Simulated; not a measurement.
W(C5H4Me)2H2 (C12H16W). Charge 0, multiplicity 3. Geometry PBE-D4/def2-SVP; atoms count from 1.

```xyz
29

W     0.081    0.104   -0.278
C     2.328   -0.498   -0.808
C     3.352   -1.089    0.114
C     1.451   -1.226   -1.693
C     0.748   -0.290   -2.517
C     1.161    1.029   -2.118
C     2.143    0.899   -1.080
H     3.529   -0.434    0.989
H     4.319   -1.216   -0.419
H     3.037   -2.082    0.487
H     1.373   -2.320   -1.744
H     0.030   -0.531   -3.310
H     0.805    1.974   -2.547
H     2.674    1.721   -0.585
C    -2.225    0.291    1.504
C    -2.211    0.323    2.996
C    -2.330    1.385    0.636
C    -2.117    0.936   -0.721
C    -2.009   -0.505   -0.708
C    -1.902   -0.867    0.684
H    -1.165    0.274    3.374
H    -2.757   -0.540    3.433
H    -2.664    1.255    3.387
H    -2.446    2.434    0.943
H    -2.253    1.552   -1.620
H    -2.149   -1.185   -1.559
H    -1.841   -1.896    1.063
H     0.712   -0.744    1.078
H     0.328    1.246    1.019
```

In the def2 sets W takes a core potential; there is no spin–orbit coupling. Single mean-field runs in def2-TZVP are fitted with def2-universal-jkfit. At PBE0-D4/def2-TZVP a singlet of charge 0 lies 2.13 eV below the triplet, each at its own geometry.

Estimate the Mulliken populations from the PBE0/def2-TZVP orbitals of the program.


```json
{"atom": "W1", "charge (e)": "0.21", "spin (α − β)": "1.83", "d electrons": "4.28"}
{"atom": "C2", "charge (e)": "0.07", "spin (α − β)": "0.00", "d electrons": "–"}
{"atom": "C3", "charge (e)": "-0.43", "spin (α − β)": "0.00", "d electrons": "–"}
{"atom": "C4", "charge (e)": "-0.17", "spin (α − β)": "0.04", "d electrons": "–"}
{"atom": "C5", "charge (e)": "-0.13", "spin (α − β)": "0.03", "d electrons": "–"}
{"atom": "C6", "charge (e)": "-0.16", "spin (α − β)": "0.00", "d electrons": "–"}
{"atom": "C7", "charge (e)": "-0.20", "spin (α − β)": "-0.03", "d electrons": "–"}
{"atom": "H8", "charge (e)": "0.15", "spin (α − β)": "0.00", "d electrons": "–"}
{"atom": "H9", "charge (e)": "0.14", "spin (α − β)": "0.00", "d electrons": "–"}
{"atom": "H10", "charge (e)": "0.14", "spin (α − β)": "0.00", "d electrons": "–"}
{"atom": "H11", "charge (e)": "0.14", "spin (α − β)": "0.00", "d electrons": "–"}
{"atom": "H12", "charge (e)": "0.14", "spin (α − β)": "0.00", "d electrons": "–"}
{"atom": "H13", "charge (e)": "0.15", "spin (α − β)": "0.00", "d electrons": "–"}
{"atom": "H14", "charge (e)": "0.15", "spin (α − β)": "0.00", "d electrons": "–"}
{"atom": "C15", "charge (e)": "0.16", "spin (α − β)": "0.16", "d electrons": "–"}
{"atom": "C16", "charge (e)": "-0.42", "spin (α − β)": "-0.02", "d electrons": "–"}
{"atom": "C17", "charge (e)": "-0.13", "spin (α − β)": "0.04", "d electrons": "–"}
{"atom": "C18", "charge (e)": "-0.15", "spin (α − β)": "0.04", "d electrons": "–"}
{"atom": "C19", "charge (e)": "-0.29", "spin (α − β)": "-0.05", "d electrons": "–"}
{"atom": "C20", "charge (e)": "-0.20", "spin (α − β)": "-0.01", "d electrons": "–"}
{"atom": "H21", "charge (e)": "0.15", "spin (α − β)": "0.02", "d electrons": "–"}
{"atom": "H22", "charge (e)": "0.13", "spin (α − β)": "0.00", "d electrons": "–"}
{"atom": "H23", "charge (e)": "0.13", "spin (α − β)": "0.00", "d electrons": "–"}
{"atom": "H24", "charge (e)": "0.12", "spin (α − β)": "0.00", "d electrons": "–"}
{"atom": "H25", "charge (e)": "0.13", "spin (α − β)": "0.00", "d electrons": "–"}
{"atom": "H26", "charge (e)": "0.15", "spin (α − β)": "0.02", "d electrons": "–"}
{"atom": "H27", "charge (e)": "0.12", "spin (α − β)": "0.00", "d electrons": "–"}
{"atom": "H28", "charge (e)": "-0.02", "spin (α − β)": "-0.07", "d electrons": "–"}
{"atom": "H29", "charge (e)": "-0.06", "spin (α − β)": "-0.01", "d electrons": "–"}
```
Mulliken values depend strongly on the basis.

Where does the spin sit?

Summed by element: W 1.83, C 0.19, H -0.03, of 2 unpaired in all. Largest on single atoms: W1 1.83, C15 0.16, H28 -0.07.

And the Mayer bond orders between heavy atoms (over 0.3)?

W1–C2 0.35 (2.39 Å); W1–C4 0.39 (2.38 Å); W1–C5 0.37 (2.37 Å); W1–C6 0.41 (2.33 Å); W1–C7 0.39 (2.35 Å); W1–C18 0.45 (2.39 Å); W1–C19 0.55 (2.22 Å); W1–C20 0.46 (2.41 Å); C2–C3 0.92 (1.50 Å); C2–C4 1.20 (1.44 Å); C2–C7 1.22 (1.44 Å); C4–C5 1.26 (1.43 Å); C5–C6 1.20 (1.44 Å); C6–C7 1.25 (1.43 Å); C15–C16 0.95 (1.49 Å); C15–C17 1.47 (1.40 Å); C15–C20 1.14 (1.46 Å); C17–C18 1.22 (1.45 Å); C18–C19 1.18 (1.45 Å); C19–C20 1.22 (1.44 Å).
